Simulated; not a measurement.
Md79+, configuration [Ar] 3d4.

All-electron calculation, non-relativistic Kohn-Sham, LB94 model potential, spin-polarised, spherical densities, point nucleus; open shells are filled with parallel spins first (spin-orbit coupling, left out, can overturn this in heavy ions); relativity is left out, which matters for an element this heavy. Program: a radial shooting solver on a logarithmic mesh with Libxc functionals.

Energy parts (eV):
| part | energy |
|---|---|
| kinetic | 674630.22 |
| electron-nucleus | -1412068.90 |
| Hartree | 70119.19 |
(The LB94 potential has no energy functional, so no total or exchange-correlation energy is given.)

Orbitals (lengths in bohr, moments of r in powers of bohr):
orbital,occ.,eigenvalue (eV),<r^4>
1s up,1,-128713.7,2.240e-07
1s down,1,-128715.0,2.240e-07
2s up,1,-27954.64,0.00003335
2s down,1,-27949.20,0.00003323
2p up,3,-27379.92,0.00002048
2p down,3,-27379.09,0.00002040
3s up,1,-11273.13,0.0008678
3s down,1,-11240.20,0.0008724
3p up,3,-11024.12,0.0007269
3p down,3,-10988.42,0.0007311
3d up,4,-10606.96,0.0004274
3d down,0,-10572.03,0.0004286

The highest occupied level is 3d up at -10607.0 eV. The electron density at the nucleus is 7.43e+05 e/bohr^3.

Cost: the calculation behind this took 0.1 s on one thread (processor not recorded).
